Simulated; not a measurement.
The numbers below are computed, except where a source is named.
Neutral copernicium, configuration [Rn] 5f14 6d10 7s2 (a chosen configuration; the ground configuration is not known). Code: a radial shooting solver on a logarithmic mesh with Libxc functionals. Model: non-relativistic Kohn-Sham, exchange-only PBE, spin-polarised, spherical densities, point nucleus; relativity is left out, which matters for an element this heavy.

Normalised radial functions P(r) = r R(r), r in bohr:

```
   r/bohr * 6s, o 6d, + 7s (the largest magnitude, 1.08, reaches the edge; | marks zero, & curves that meet)
0.0005249                             &*
0.0007287                             &*
 0.001004                             &*
 0.001382                             & *
 0.001918                             o+*
 0.002642                             o+ *
 0.003638                             o+ *
 0.005051                             o+  *
 0.006956                             o+  *
 0.009579                             o+ *
   0.0133                             o+*
  0.01831                            *+o
  0.02522                         *  +| o
  0.03501                       *   + |  o
  0.04821                        *   +|    o
  0.06639                             +*    o
  0.09216                             | + o   *
   0.1269                            o| +   *
   0.1748                       &   + |
   0.2426                  *    o  +  |
   0.3341                             |+ o*
   0.4638                             |   +      o    *
   0.6388                             +*   o
   0.8797      *           o   +      |
    1.221  *     o                +   |
    1.682         o     *             |     +
    2.316                o        *   |             +
    3.215                       o    *|              +
    4.427                           o *         +
    6.097                             &    +
    8.464                             & +
    11.66                             &
```

6s: eigenvalue -77.552 eV, 5 radial nodes at r = 0.0170, 0.0623, 0.150, 0.314, 0.645 bohr, <r> = 1.16 bohr, 90 % of the charge inside 1.64 bohr. 6d: eigenvalue -11.302 eV, 3 radial nodes at r = 0.123, 0.307, 0.713 bohr, <r> = 1.67 bohr, 90 % of the charge inside 2.52 bohr. 7s: eigenvalue -4.223 eV, 6 radial nodes at r = 0.0170, 0.0623, 0.150, 0.312, 0.628, 1.39 bohr, <r> = 3.50 bohr, 90 % of the charge inside 5.28 bohr.

The run behind this took 0.24 s on one thread (processor not recorded).
